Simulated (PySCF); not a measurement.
Input and output

Pm(CH3)3 (singlet in the valence; each metal's 4f electrons, 4 of them, lie in its core potential, out of spins and levels). PySCF 2.14.0, RKS CAM-B3LYP, Pm lcecp-1-SVP with ECP50, C def2-SVP, H def2-SVP; non-relativistic Hamiltonian with scalar-relativistic core potentials where named; density fitting; no spin-orbit coupling. Purpose: level CAM-B3LYP.

```python
mol = gto.M(atom='''
Pm    -0.00000    -0.00000    -0.87666
C      2.24388     0.00217     0.03686
H      3.03735     0.27591    -0.68728
H      2.32386     0.72785     0.86974
H      2.52275    -0.98634     0.45134
C     -1.12382     1.94217     0.03686
H     -1.75762     2.49247    -0.68728
H     -1.79227     1.64860     0.86974
H     -0.40718     2.67794     0.45134
C     -1.12006    -1.94434     0.03686
H     -1.27973    -2.76838    -0.68728
H     -0.53159    -2.37645     0.86974
H     -2.11557    -1.69159     0.45134''',
    basis={'Pm': 'lcecp-1-SVP', 'C': 'def2-SVP', 'H': 'def2-SVP'},
    ecp={'Pm': 'lcecp-1-SVP'},
    charge=0, spin=0)
mf = dft.RKS(mol, xc='CAMB3LYP')
mf.grids.atom_grid = (75, 302)  # f atoms: unpruned, at least (60, 302)
mf = mf.density_fit()  # fitting sets: Pm AutoAux, C def2-universal-JKFIT, H def2-universal-JKFIT
mf.conv_tol = 1e-08; mf.max_cycle = 55
mf.kernel(dm0)  # dm0: converged density of the relaxed state
mf.nuc_grad_method().kernel()
```

Run from Python with OMP_NUM_THREADS=2; the lines above give its settings. Where DIIS fails, smearing, a level shift and second-order steps follow.
It took 18 s on 2 threads of Arm Neoverse V1 (shared host), from an already converged density.

(1) Where do the frontier levels lie, over both spins?

(2) What are the Mulliken charges and spins?

(3) What forces act on the atoms (eV/Å)?

The geometry was relaxed with PBE0 (Pm lcecp-1-SVP with ECP50, C def2-SVP, H def2-SVP).

An lcecp potential fixes the number of 4f electrons, so in runs with it no electron can move into or out of that shell.

Results:

(1) HOMO -7.43 eV, LUMO -0.99 eV. The 4f levels lie in the core potential and are missing.

(2) 
```json
{"atom": "Pm1", "charge (e)": "1.079", "spin (e)": "0.000"}
{"atom": "C2", "charge (e)": "-0.458", "spin (e)": "0.000"}
{"atom": "H3", "charge (e)": "0.021", "spin (e)": "0.000"}
{"atom": "H4", "charge (e)": "0.041", "spin (e)": "0.000"}
{"atom": "H5", "charge (e)": "0.037", "spin (e)": "0.000"}
{"atom": "C6", "charge (e)": "-0.458", "spin (e)": "0.000"}
{"atom": "H7", "charge (e)": "0.021", "spin (e)": "0.000"}
{"atom": "H8", "charge (e)": "0.041", "spin (e)": "0.000"}
{"atom": "H9", "charge (e)": "0.037", "spin (e)": "0.000"}
{"atom": "C10", "charge (e)": "-0.458", "spin (e)": "0.000"}
{"atom": "H11", "charge (e)": "0.021", "spin (e)": "0.000"}
{"atom": "H12", "charge (e)": "0.041", "spin (e)": "0.000"}
{"atom": "H13", "charge (e)": "0.037", "spin (e)": "0.000"}
```
The spin of the 4f electrons in the core isn't counted.

(3) 
```
Pm   0.00  0.00 -0.10
C    0.09 -0.01  0.04
H    0.01 -0.01  0.02
H    0.01 -0.02 -0.02
H    0.01  0.04 -0.01
C   -0.03  0.08  0.04
H    0.00  0.01  0.02
H    0.01  0.02 -0.02
H   -0.04 -0.01 -0.01
C   -0.06 -0.07  0.04
H   -0.01  0.00  0.02
H   -0.02  0.00 -0.02
H    0.03 -0.03 -0.01
```
Forces carry noise of the integration grid, about 0.01 to 0.03 eV/Å.
